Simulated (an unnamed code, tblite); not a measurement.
Removing and adding an electron: InEt2(iBu) (C₈H₁₉In). Charge 0, multiplicity 1. Geometry: r2SCAN-D4/def2-SVP. The unnamed code, gas phase; energy differences of separate SCF runs; the oxidised species was run as a doublet alone; the reduced species was run as a doublet alone.

```xyz
28

In    0.185   -0.746   -0.066
C    -1.200   -2.269   -0.842
C    -0.705   -3.703   -0.635
H    -1.337   -2.066   -1.921
H    -2.186   -2.122   -0.369
H    -1.401   -4.450   -1.059
H     0.275   -3.876   -1.111
H    -0.590   -3.953    0.435
C     2.201   -0.613   -0.934
C     3.157    0.340   -0.221
H     2.065   -0.316   -1.991
H     2.614   -1.637   -0.973
H     4.147    0.387   -0.710
H     2.766    1.371   -0.192
H     3.333    0.041    0.827
C    -0.411    0.601    1.580
C    -1.067    1.889    1.070
C    -2.325    1.596    0.252
C    -0.084    2.739    0.264
H     0.481    0.837    2.187
H    -1.110    0.047    2.232
H    -1.380    2.495    1.946
H    -2.074    1.044   -0.675
H    -2.842    2.521   -0.051
H    -3.039    0.975    0.816
H     0.241    2.205   -0.650
H     0.821    2.970    0.847
H    -0.535    3.693   -0.057
```

In the def2 sets In takes a core potential; there is no spin–orbit coupling. The xTB rows come from tblite.

```
                level  −HOMO (eV)  vertical IE (eV)  −LUMO (eV)  vertical EA (eV)  HOMO–LUMO gap (eV)  IE − EA (eV)                       remarks
             GFN1-xTB       10.19             12.45        5.46              3.25                4.73          9.20                             –
             GFN2-xTB        9.48             11.78        5.76              3.28                3.73          8.51                             –
LDA (SPW92)/def2-TZVP        5.41                 –        2.03              0.00                3.38             –  HOMO above zero (-1 doublet)
     PBE-D4/def2-TZVP        5.26                 –        1.72             -0.15                3.54             –  HOMO above zero (-1 doublet)
    PBE0-D4/def2-TZVP        6.36              8.00        0.97             -0.24                5.38          8.24  HOMO above zero (-1 doublet)
```

Run but left out: LDA (SPW92)/def2-TZVP, PBE-D4/def2-TZVP (charge +1 doublet: an occupied level 0.29 to 0.38 eV above an empty one).   A HOMO above zero means that the electron is unbound at that level or that self-interaction error raises the level; the energy of removing that electron tells which. Raw xTB energy differences between charge states are shifted by several eV; the methods need an empirical correction for them. Sets without diffuse functions give affinities that are too small. A negative affinity means that the extra electron isn't bound; its size then hangs on the basis.

Run times (inputs of 28 atoms), wall time on Arm Neoverse V2. For example: PBE-D4/def2-TZVP single point in the unnamed code (2 runs), 6.5 to 15 s each on 4 threads; PBE0-D4/def2-TZVP single point in the unnamed code (3 runs), 14 s to 2.2 min each on 4 threads. The times give a sense of scale, and aren't a controlled comparison. The hosts were shared, and the unnamed code was a development build.
